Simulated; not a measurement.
Gd4+, configuration [Kr] 4d10 4f6 5s2 5p5.75 5d0.25 (fractional occupations, a model configuration). Calculated with a radial shooting solver on a logarithmic mesh with Libxc functionals: Dirac Kohn-Sham, BLYP, spin-unpolarised, spherical densities, finite nucleus; open shells are shared between the two j in proportion to 2j + 1; Fermi nuclear charge, rms radius 5.1569 fm.

Normalised radial functions P(r) = r R(r) (large component), r in bohr:

```
   r/bohr * 5p3/2, o 5d5/2 (the largest magnitude, 0.908, reaches the edge; | marks zero, & curves that meet)
 0.002842                             &
 0.003791                             &
 0.005056                             &
  0.00669                             o*
 0.008923                             o*
   0.0119                             o *
  0.01587                             o  *
    0.021                             o   *
  0.02801                             |o   *
  0.03736                             |o    *
  0.04983                             | o    *
  0.06646                             |   o *
  0.08794                             | *  o
   0.1173                         *   |      o
   0.1564                    *        |      o
   0.2086                    *        |   o
   0.2761                            &|
   0.3682                     o       |          *
   0.4911                  o          |              *
    0.655                       o     |    *
   0.8736               *             |    o
    1.156  *                          |               o
    1.542  *                          |                      o
    2.056            *                |                     o
    2.743                      *      |              o
    3.629                           * |      o
     4.84                             * o
    6.455                             &
```

5p3/2: eigenvalue -65.889 eV, 3 radial nodes at r = 0.0967, 0.282, 0.708 bohr, <r> = 1.49 bohr, 90 % of the charge inside 2.16 bohr. 5d5/2: eigenvalue -37.376 eV, 2 radial nodes at r = 0.259, 0.783 bohr, <r> = 1.97 bohr, 90 % of the charge inside 2.92 bohr.

The run behind this took 0.16 s (wall time) on one thread (processor not recorded).
